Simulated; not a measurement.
A set of 12 reactions (group exchange), with CCSD(T)/CBS values in kJ/mol:

```
                                                                       reaction     ΔE
  `F[Si](F)([SiH3])[SiH3]` + `[F][GaH2]` → `[F][GaH][SiH3]` + `F[SiH](F)[SiH3]`  -29.5
                            `CCC(C)C(C)=O` + `CC=O` → `CC(=O)C(C)C(C)=O` + `CC`  -25.1
                       `[CH3][Zn][Se]C` + `C=NC` → `C/N=C\[Se]C` + `[CH3][ZnH]`  123.5
                     `[CH3][Zn][Se]C` + `ClBCl` → `C[Se]B(Cl)Cl` + `[CH3][ZnH]`   38.7
`F[Si](F)([SiH3])[SiH3]` + `C=CC(=C)N` → `C=C[Si](F)(F)[SiH3]` + `C=C(N)[SiH3]`  -18.3
         `C[CH2][Al]([CH3])[SH]` + `CC(C)C#N` → `CCC(C)C#N` + `C[CH2][AlH][SH]`   43.0
                   `[OH][SnH]([F])[Br]` + `CCl` → `[OH][SnH]([F])[CH2]Cl` + HBr  125.8
                          `[CH3][Zn][Se]C` + `CCC` → `[CH3][Zn][Se]C(C)C` + CH₄  -23.8
                    `[CH3][Zn][Se]C` + `FC(F)F` → `[CH3][Zn][Se]C(F)(F)F` + CH₄   -6.0
                   `[CH3][Zn][Se]C` + `FC(F)F` → `C[Se]C(F)(F)F` + `[CH3][ZnH]`  164.6
                       `[OH][SnH]([F])[Br]` + BH₃ → `[BH2][SnH]([OH])[F]` + HBr  108.5
                            `CCC(C)C(C)=O` + `CC=O` → `CCC(C(C)=O)C(C)=O` + CH₄  -34.6
```

Calculated with an electronic-structure code (gas phase, PBE0-D4/def2-TZVP geometries, no zero-point term in ΔE). CCSD(T)/CBS is the MP2 limit (def2-TZVPP, def2-QZVPP) plus CCSD(T) − MP2 in def2-TZVPP, frozen cores. This one scheme is used for every species. Functionals use def2-TZVPP. B3LYP here is the variant with VWN-RPA as its local correlation; programs differ in this. def2 core potentials past Kr. For Br, Ga, Se, Sn outer-core shells are correlated without core-valence functions, which leaves a few kJ/mol of doubt a bond. Scalar relativity is left out up to krypton. Each species was taken in one conformer, which may not be the lowest.

Question: Give the mean, mean absolute and largest difference (level minus CCSD(T)/CBS, kJ/mol) for: PBE-D4, B3LYP-D4, ωB97M-V, B2PLYP, PBE, r2SCAN, B3LYP, SCS-MP2/def2-TZVPP, CCSD/def2-TZVPP, CCSD(T)/def2-TZVPP, HF/def2-QZVPP, SCS-MP2/def2-QZVPP, MP2/CBS(def2), CCSD/CBS(def2). (Estimate.)

Answer: the program gave:
| level | mean | mean absolute | largest |
| --- | --- | --- | --- |
| PBE-D4 | -4.8 | 10.0 | -23.4 |
| B3LYP-D4 | -1.8 | 4.8 | -11.8 |
| ωB97M-V | -3.1 | 4.6 | -15.9 |
| B2PLYP | 0.7 | 2.9 | 8.7 |
| PBE | -2.2 | 8.6 | -18.9 |
| r2SCAN | -2.9 | 7.7 | -16.4 |
| B3LYP | 2.5 | 5.2 | 16.4 |
| SCS-MP2/def2-TZVPP | -1.6 | 3.5 | -9.1 |
| CCSD/def2-TZVPP | -0.7 | 3.4 | -7.7 |
| CCSD(T)/def2-TZVPP | -3.1 | 3.9 | -10.4 |
| HF/def2-QZVPP | 13.7 | 16.1 | 28.6 |
| SCS-MP2/def2-QZVPP | 0.4 | 2.6 | -6.0 |
| MP2/CBS(def2) | -0.2 | 3.4 | 7.1 |
| CCSD/CBS(def2) | 2.4 | 2.9 | 6.6 |

The largest T1 diagnostic in the set is 0.014, for `[F][GaH][SiH3]` (customary mark 0.02).

CCSD(T)/CBS is a level of theory with its own doubt, and the functionals carry their triple-zeta basis error, so these figures describe this set and don't rank the functionals.

Wall times of runs on species here (2 to 21 atoms): PBE-D4/def2-TZVPP single point (34 runs), 0.3 to 21 s each on 2 to 5 threads, plus one NVIDIA H100 GPU for 6 of the runs; B3LYP-D4/def2-TZVPP single point (34 runs), 0.4 to 22 s each on 2 to 5 threads, plus one NVIDIA H100 GPU for 6 of the runs; wB97M-V/def2-TZVPP single point (34 runs), 0.9 to 42 s each on 2 to 5 threads, plus one NVIDIA H100 GPU for 6 of the runs; CCSD(T)/def2-QZVPP single point (8 runs), 4.6 s to 4.8 min each on 2 to 4 threads, plus one NVIDIA H100 GPU for 2 of the runs; PBE0-D4/def2-TZVP relaxation (34 runs), 0.85 s to 3.2 min each on 2 to 5 threads, plus one NVIDIA H100 GPU for 7 of the runs; PBE0-D4/def2-TZVP vibrational analysis (28 runs), 1.7 s to 6.4 min each on 2 to 4 threads, plus one NVIDIA H100 GPU for 2 of the runs. They ran on various AMD EPYC, Arm Neoverse and Intel Xeon processors (where recorded). Some hosts and some GPUs were shared, and the program was a development build.
